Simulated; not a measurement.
Question: Species: Sg II. Configuration: [Rn] 5f14 6d3 7s2. Calculated with a radial shooting solver on a logarithmic mesh with Libxc functionals: scalar-relativistic Kohn-Sham, PBE, spin-polarised, spherical densities, point nucleus; open shells are filled with parallel spins first (spin-orbit coupling, left out, can overturn this in heavy ions). Some entries of the table are withheld. Estimate them.

orbital  occ.  eigenvalue (eV)  <r^2> (bohr^2)
1s down     1        -166544.0       0.0001686
1s up       1        -166544.0       0.0001686
2s up       1        -33020.80        0.002473
2s down     1        -33020.73        0.002473
2p up       3        -25606.98        0.002455
2p down     3        -25606.92        0.002455
3s up       1        -8707.986         0.01599
3s down     1        -8707.969         0.01599
3p up       3        -6715.629         0.01854
3p down     3        -6715.612         0.01854
3d up       5        -5387.690         0.01569
3d down     5        -5387.651         0.01569
4s up       1        -2408.954         0.07189
4s down     1        -2408.905         0.07189
4p up       3        -1764.045         0.08874
4p down     3        -1764.002         0.08873
4d up       5        -1257.962         0.09570
4d down     5        -1257.909         0.09570
4f up       7        -766.5833         0.08821
4f down     7        -766.5344         0.08820
5s up       1        -591.1948          0.2847
5s down     1        -591.0737          0.2847
5p up       3        -380.9872          0.3768
5p down     3        -380.8871          0.3768
5d up       5        -202.2700          0.4967
5d down     5        -202.1744          0.4963
6s up       1        -100.6066           1.299
6s down     1         -99.9688           1.287
6p up       3         -49.8285           2.110
6p down     3         -48.5217           2.080
5f up       7              (1)             (2)
5f down     7              (3)             (4)
7s up       1         -14.8662           8.474
7s down     1         -13.3344           8.990
6d up       3         -12.5248             (5)
6d down     0         -10.7452             (6)
7p up       0          -7.1457           17.34
7p down     0          -6.3395           19.23

Answer: 
(1) 5f up eigenvalue (eV): -38.8638
(2) 5f up <r^2> (bohr^2): 0.8873
(3) 5f down eigenvalue (eV): -38.5405
(4) 5f down <r^2> (bohr^2): 0.8739
(5) 6d up <r^2> (bohr^2): 5.338
(6) 6d down <r^2> (bohr^2): 5.624

The calculation behind this took 0.42 s of wall time on one thread (processor not recorded).
